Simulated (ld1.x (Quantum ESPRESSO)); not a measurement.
# PBEsol ultrasoft dataset for arsenic, scalar-relativistic all-electron reference.

Input for ld1.x (Quantum ESPRESSO) 7.5:

```
&input
   title='As', zed=33., rel=1, dft='PBESOL', iswitch=3,
   config='[Ar] 3d10 4s2 4p2',
   nld=3, rlderiv=1.55, eminld=-17.0, emaxld=5.0, deld=0.04
 /
 &inputp
   pseudotype=3, tm=.true., lloc=-1, rcloc=1.30,
   nlcc=.false.,
   file_pseudopw='As.UPF', file_wfcaegen='ae.wfc', file_wfcncgen='nc.wfc', file_beta='beta', file_chi='chi', file_wfcusgen='us.wfc'
 /
6
3S  1  0   2.00   0.00  0.80  0.95  0.0
4S  2  0   2.00   0.00  0.80  0.95  0.0
3P  2  1   6.00   0.00  1.05  1.25  0.0
4P  3  1   2.00   0.00  1.05  1.25  0.0
3D  3  2  10.00   0.00  1.30  1.40  0.0
3D  3  2   0.00  -3.40  1.30  1.40  0.0
 &test
   configts(1)='3s2 3p6 3d10 4s2 4p2'
 /
```

Command:

```bash
ld1.x < As.in > As.out
```

The program printed (shortened: banner, matrices, multipoles, cross overlaps and the repeated all-electron block are left out):

```
[... start of the log left out ...]
       Zero norm: self consistency problem; state:  1 (l=  0, j=0.0)
       Zero norm: self consistency problem; state:  2 (l=  1, j=0.0)
       Zero norm: self consistency problem; state:  3 (l=  2, j=0.0)

       Warning: n=2, l=0 expected 1 nodes, found 2
       Setting wfc to zero for this iteration
       (This warning will only be printed once per wavefunction)

       Zero norm: self consistency problem; state:  4 (l=  0, j=0.0)

     [... 2 repeated lines left out ...]
       (This warning will only be printed once per wavefunction)

       Zero norm: self consistency problem; state:  5 (l=  1, j=0.0)
       Zero norm: self consistency problem; state:  1 (l=  0, j=0.0)
       Zero norm: self consistency problem; state:  2 (l=  1, j=0.0)
       Zero norm: self consistency problem; state:  3 (l=  2, j=0.0)
       Zero norm: self consistency problem; state:  4 (l=  0, j=0.0)
       Zero norm: self consistency problem; state:  5 (l=  1, j=0.0)
       Zero norm: self consistency problem; state:  1 (l=  0, j=0.0)
       Zero norm: self consistency problem; state:  2 (l=  1, j=0.0)
       Zero norm: self consistency problem; state:  3 (l=  2, j=0.0)
       Zero norm: self consistency problem; state:  4 (l=  0, j=0.0)
       Zero norm: self consistency problem; state:  5 (l=  1, j=0.0)
       Zero norm: self consistency problem; state:  1 (l=  0, j=0.0)
       Zero norm: self consistency problem; state:  2 (l=  1, j=0.0)
       Zero norm: self consistency problem; state:  3 (l=  2, j=0.0)
       Zero norm: self consistency problem; state:  4 (l=  0, j=0.0)
       Zero norm: self consistency problem; state:  5 (l=  1, j=0.0)

 %%%%%%%%%%%%%%%%%%%%%%%%%%%%%%%%%%%%%%%%%%%%%%%%%%%%%%%%%%%%%%%%%%%%%%%%%%%%%%
     Error in routine run_pseudo (1):
     Errors in PS-KS equation
 %%%%%%%%%%%%%%%%%%%%%%%%%%%%%%%%%%%%%%%%%%%%%%%%%%%%%%%%%%%%%%%%%%%%%%%%%%%%%%

     stopping ...
```

The run stopped because the pseudo-atom solver did not find the valence states with the expected number of nodes, which is the usual sign of a ghost state.

The run took about 0.74 s on one core of a shared server CPU.
